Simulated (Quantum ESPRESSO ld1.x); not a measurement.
The numbers below are computed, except where a source is named.
The fermium ion Fm4+, 96 electrons, occupied as [Rn] 5f10 (the NIST ground configuration). Level of theory: Dirac Kohn-Sham, BLYP, spin-unpolarised, spherical densities, point nucleus; open shells are shared between the two j in proportion to 2j + 1 (ld1.x of Quantum ESPRESSO 7.5).

Radial electron density D(r) = 4 pi r^2 rho(r):

r (bohr),D(r) (e/bohr)
0.001454,57.18
0.001955,77.40
0.00265,101.9
0.003592,127.7
0.004868,150.1
0.006597,162.8
0.00894,161.1
0.01212,148.7
0.01642,141.4
0.02208,156.2
0.02992,187.1
0.04055,195.7
0.05496,169.4
0.07448,166.6
0.1009,195.1
0.1368,164.6
0.1854,127.0
0.2493,146.4
0.3378,106.9
0.4579,56.26
0.6205,50.33
0.841,34.91
1.14,19.83
1.545,9.814
2.093,2.832
2.815,0.3898
3.815,0.01769
5.17,0.0001831

D(r) has 4 maxima, at r = 0.00738, 0.0371, 0.105, 0.253 bohr, and minima at 0.0160, 0.0650, 0.184 bohr, inside which lie 2.13, 10.73, 30.33 electrons.

Time and hardware: the calculation behind this took 1.2 s on one thread of Intel Xeon at 2.6 GHz. The host was shared with other jobs, which can slow a run.
